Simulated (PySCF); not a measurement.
# Pr(CN)3 at several levels of theory

Computed with PySCF 2.14.0 (density fitting, no spin-orbit coupling) at the geometry relaxed with PBE0:

```xyz
7
Pr(CN)3 (singlet in the valence; each metal's 4f electrons, 2 of them, lie in its core potential, out of spins and levels)
Pr    0.0000    0.0000    0.0000
C     2.4430    0.0000    0.0000
N     3.6100    0.0000    0.0000
C    -1.2215    2.1157    0.0000
N    -1.8050    3.1264    0.0000
C    -1.2215   -2.1157    0.0000
N    -1.8050   -3.1264    0.0000
```

| level | basis | state | HOMO (eV) | gap (eV) | charge on Pr1 (e) | population of f-type functions on Pr1 (polarisation alone where 4f lies in the core) | dipole about the centre of mass (D) | largest force component (eV/Å) |
| --- | --- | --- | --- | --- | --- | --- | --- | --- |
| PBE0 | Pr lcecp-1-SVP with ECP48, C def2-SVP, N def2-SVP | singlet | -9.62 | 5.94 | 1.47 | 0.05 | 0.00 | 0.00 |
| PBE0 | Pr lcecp-1-TZVP with ECP48, C def2-TZVP, N def2-TZVP | singlet | -9.73 | 5.97 | 1.87 | 0.05 | 0.00 | 0.93 |

In the lcecp rows the 4f levels are missing from HOMO and gap, and the state counts the valence alone.

Charges are Mulliken's, which hang on the basis. The relaxation used the grid (50, 194), these runs (75, 302) or, all-electron (x2c bases, spin-free X2C Hamiltonian), (99, 590).

**Question.** Order these levels, in the first row's basis, by the HOMO–LUMO gap they give here, smallest first.
A. wB97X
B. HF
C. TPSSh
D. CAM-B3LYP

**Answer.** C (4.83 eV), D (8.15 eV), A (10.50 eV), B (11.63 eV).

**Question.** And their other results?

**Answer.** 
```tsv
level	state	HOMO (eV)	gap (eV)	charge on Pr1 (e)	population of f-type functions on Pr1 (polarisation alone where 4f lies in the core)	dipole about the centre of mass (D)	largest force component (eV/Å)
HF	singlet	-12.84	11.63	1.88	0.05	0.00	3.80
CAM-B3LYP	singlet	-11.05	8.15	1.44	0.05	0.00	0.71
TPSSh	singlet	-8.74	4.83	1.48	0.04	0.00	0.68
wB97X	singlet	-12.14	10.50	1.52	0.05	0.00	0.54
```

In the first row's basis the gap widens with exact exchange: 4.8 to 5.9 eV for TPSSh, PBE0 (a fixed share); 8.2 to 11.6 eV for CAM-B3LYP, wB97X, Hartree–Fock (rising or full at long range).

A frequency check found unstable modes (1, the lowest at -32 cm⁻¹), so the relaxed geometry is a saddle point, or these are noise. An lcecp potential fixes the number of 4f electrons, so in runs with it no electron can move into or out of that shell.

Time and hardware: 6 timed runs behind this (inputs of 7 atoms) needed 3.1 to 18 s of wall time each (median 7.8 s), on 2 threads of Arm Neoverse V2. The hosts were shared with other jobs, which can slow a run.
